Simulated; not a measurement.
A set of 12 reactions (group exchange), with CCSD(T)/CBS values in kJ/mol:

```tsv
reaction	ΔE
`N[SiH](N)O` + SiH₄ → `N[SiH](N)[SiH3]` + H₂O	126.3
`C/C(F)=[CH]\[ZnH]` + `C1=C[SiH2]1` → `[ZnH][C]1=C[SiH2]1` + `C=C(C)F`	-19.3
`B/C=C(/O)F` + `[OH][SnH2][F]` → `[BH2][SnH]([OH])[F]` + `C=C(O)F`	56.5
`C/C(F)=[CH]\[ZnH]` + `FCOC(F)F` → `FC(F)[O][ZnH]` + `C/C(F)=C/CF`	-109.6
`[SiH3][AlH][Br]` + `COCN` → `COC(N)[SiH3]` + `[AlH2][Br]`	38.7
`N=C[SiH2]F` + `[AlH2][NH][SiH3]` → `F[SiH2][AlH][NH][SiH3]` + `C=N`	-1.4
`C[NH][Al]([OH])[OH]` + `C#C` → `C#[C][Al]([OH])[OH]` + CH₃NH₂	19.9
`[F][GeH2][SiH2]S` + `BC` → `BC[SiH2]S` + `[F][GeH3]`	-7.2
`C[CH2][GeH2][Cl]` + CH₄ → `C[CH2][GeH2][CH3]` + HCl	98.6
`C[C@H]1B[Si@@H]1F` + `C=NB[SiH3]` → `C=NB(C)[SiH3]` + `F[SiH]1BC1`	-51.1
`N[Si](N)(O)O` + `CC(F)S` → `N[Si](N)(O)F` + `CC(O)S`	-40.2
`C#[C][SnH]([CH3])[CH3]` + `[CH3][GeH3]` → `C[CH2][GeH3]` + `C#[C][SnH2][CH3]`	43.6
```

Calculated with an electronic-structure code (gas phase, PBE0-D4/def2-TZVP geometries, no zero-point term in ΔE). CCSD(T)/CBS adds triple-zeta CCSD(T) − MP2 to the extrapolated MP2 energy (def2 sets, frozen cores). This one scheme is used for every species. Double bonds are as drawn, so ΔE can hold a change between cis and trans. Functionals use def2-TZVPP. B3LYP here is the variant with VWN-RPA as its local correlation; programs differ in this. Elements past krypton have def2 core potentials. For Br, Ge, Sn outer-core shells are correlated without core-valence functions, which leaves a few kJ/mol of doubt a bond. Scalar relativity is left out up to krypton. One conformer a species, not always the lowest.

Task: Give the mean, mean absolute and largest difference (level minus CCSD(T)/CBS, kJ/mol) for: PBE-D4, r2SCAN-D4, PBE0-D4, B3LYP-D4, ωB97M-V, PBE, r2SCAN, PBE0, MP2/def2-TZVPP, SCS-MP2/def2-TZVPP, HF/def2-QZVPP, SCS-MP2/def2-QZVPP, HF/CBS(def2), MP2/CBS(def2). (Best estimate.)

Result: Computed: 
| level | mean | mean absolute | largest |
| --- | --- | --- | --- |
| PBE-D4 | 1.7 | 8.5 | -21.0 |
| r2SCAN-D4 | 3.1 | 4.3 | 16.6 |
| PBE0-D4 | 0.8 | 6.2 | -14.0 |
| B3LYP-D4 | 2.6 | 3.9 | 9.0 |
| ωB97M-V | 1.9 | 4.9 | 9.8 |
| PBE | 2.1 | 8.4 | -17.5 |
| r2SCAN | 3.3 | 4.5 | 16.5 |
| PBE0 | 1.2 | 6.3 | 12.6 |
| MP2/def2-TZVPP | 1.2 | 3.8 | 9.9 |
| SCS-MP2/def2-TZVPP | 1.2 | 3.8 | 13.4 |
| HF/def2-QZVPP | 1.9 | 8.1 | 28.0 |
| SCS-MP2/def2-QZVPP | 0.8 | 3.2 | 11.1 |
| HF/CBS(def2) | 1.9 | 8.1 | 28.1 |
| MP2/CBS(def2) | 0.6 | 3.6 | -6.6 |

The largest T1 diagnostic in the set is 0.017, for `C=NB[SiH3]` (customary mark 0.02).

CCSD(T)/CBS is a level of theory with its own doubt, and the functionals carry their triple-zeta basis error, so these figures describe this set and don't rank the functionals.

Wall times of runs on species here (2 to 14 atoms): PBE-D4/def2-TZVPP single point (47 runs), 0.25 to 13 s each on 2 to 4 threads, plus one NVIDIA H100 GPU for one of the runs; B3LYP-D4/def2-TZVPP single point (47 runs), 0.25 to 19 s each on 2 to 4 threads, plus one NVIDIA H100 GPU for one of the runs; B97M-V/def2-TZVPP single point (37 runs), 0.55 to 25 s each on 2 to 4 threads; wB97M-V/def2-TZVPP single point (47 runs), 0.55 to 37 s each on 2 to 4 threads, plus one NVIDIA H100 GPU for one of the runs; PBE0-D4/def2-TZVP relaxation (47 runs), 0.65 s to 2.6 min each on 2 to 4 threads, plus one NVIDIA H100 GPU for one of the runs; PBE0-D4/def2-TZVP vibrational analysis (37 runs), 0.8 s to 5.3 min each on 2 to 4 threads. They ran on various AMD EPYC, Arm Neoverse and Intel Xeon processors (where recorded). Some hosts and some GPUs were shared, and the program was a development build.
